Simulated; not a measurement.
Consider the ligand exchange at a B–C bond: `S=CBS` + silanol → `[SiH3]OBS` + `C=S`.

Computed with an electronic-structure code on PBE0-D4/def2-TZVP structures; ΔE is electronic, products minus reactants. CCSD(T)/CBS is the MP2 limit (def2-TZVPP, def2-QZVPP) plus CCSD(T) − MP2 in def2-TZVPP, frozen cores. This one scheme is used for every species. Functionals use def2-TZVPP. One conformer a species, not always the lowest.

`S=CBS`:

Cartesian coordinates in Å:
```
S -1.105 1.221 1.176
C -0.756 0.589 -0.268
B 0.390 -0.457 -0.557
S 1.426 -1.067 0.725
H -1.363 0.913 -1.116
H 0.579 -0.861 -1.664
H 0.829 -0.338 1.703
```

`O[SiH3]`:

Cartesian coordinates in Å:
```
O 1.134 0.499 0.328
Si -0.367 -0.129 0.069
H 1.719 0.585 -0.425
H -1.153 0.700 -0.886
H -1.036 -0.142 1.390
H -0.298 -1.513 -0.477
```

`[SiH3]OBS`:

Z-matrix (Å, degrees):
```
Si
O 1 1.646
H 1 1.481 2 108.1
H 1 1.488 2 111.3 3 120.2
H 1 1.481 2 107.9 3 -119.6
B 2 1.348 1 142.0 3 -116.4
S 6 1.807 2 125.7 1 -0.2
H 6 1.196 2 119.3 1 179.8
H 7 1.345 6 98.4 2 -0.1
```

`C=S`:

Cartesian coordinates in Å:
```
C 0.055 0.071 -0.062
S -0.755 -0.963 0.850
H 0.817 -0.254 -0.772
H -0.117 1.146 -0.016
```

CCSD(T)/CBS gives -99.0 kJ/mol.

(1) Another level gave -105.3 kJ/mol. Which?
A. PBE0-D4/def2-TZVPP
B. HF/def2-TZVPP
C. CCSD/def2-TZVPP
D. PBE/def2-TZVPP

Largest T1 diagnostic among the species: 0.017.

Results:

(1) C. CCSD/def2-TZVPP -105.3, HF/def2-TZVPP -126.9, PBE0-D4 -94.4, PBE -88.0 kJ/mol.

In def2-TZVPP, CCSD(T) changes the Hartree–Fock value by +26.4 kJ/mol (the triples alone add +4.8 kJ/mol) and MP2 changes it by +30.6 kJ/mol. From PBE to PBE0 (25 % exact exchange), in def2-TZVPP and without D4, ΔE moves by −6.7 kJ/mol.

CCSD(T)/CBS has its own doubt, a few kJ/mol and more with outer-core shells, so smaller differences from it don't rank the levels.

Wall-clock times of runs on species here (4 to 9 atoms): PBE0-D4/def2-TZVPP single point (4 runs), 0.6 to 3.9 s each; PBE0-D4/def2-TZVP relaxation (4 runs), 3.9 to 34 s each; MP2/def2-QZVPP single point (2 runs), 4.3 to 24 s each; PBE0-D4/def2-TZVP vibrational analysis (3 runs), 12 s to 2.2 min each. They ran on 2 threads of AMD EPYC 7R13 or Arm Neoverse V1 (where recorded). Some hosts were shared with other jobs. The program was a development build.
